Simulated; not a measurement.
Results of a calculation; reference values are marked as such.
Fe, configuration [Ar] 3d6 4s2. Code: a radial shooting solver on a logarithmic mesh with Libxc functionals. Model: Dirac Kohn-Sham, PBE, spin-unpolarised, spherical densities, finite nucleus; open shells fill j = l - 1/2 first; Fermi nuclear charge, rms radius 3.7377 fm.

Radial electron density D(r) = 4 pi r^2 rho(r):

```
   r/bohr * D(r) (the largest magnitude, 34.5, reaches the edge; | marks zero)
 0.006561 |       *
 0.008611 |           *
   0.0113 |                 *
  0.01484 |                        *
  0.01947 |                                 *
  0.02556 |                                          *
  0.03355 |                                                *
  0.04404 |                                                 *
  0.05781 |                                             *
  0.07587 |                                       *
  0.09959 |                                       *
   0.1307 |                                              *
   0.1716 |                                                      *
   0.2252 |                                                   *
   0.2956 |                                   *
    0.388 |                     *
   0.5093 |                     *
   0.6685 |                         *
   0.8775 |                      *
    1.152 |            *
    1.512 |     *
    1.984 |  *
    2.605 | *
    3.419 |*
    4.488 *
     5.89 *
    7.732 *
    10.15 *
```

D(r) has 3 maxima, at r = 0.0407, 0.186, 0.690 bohr, and minima at 0.0890, 0.441 bohr, inside which lie 2.12, 10.65 electrons.

The calculation behind this took 0.1 s (wall time) on one thread (processor not recorded).
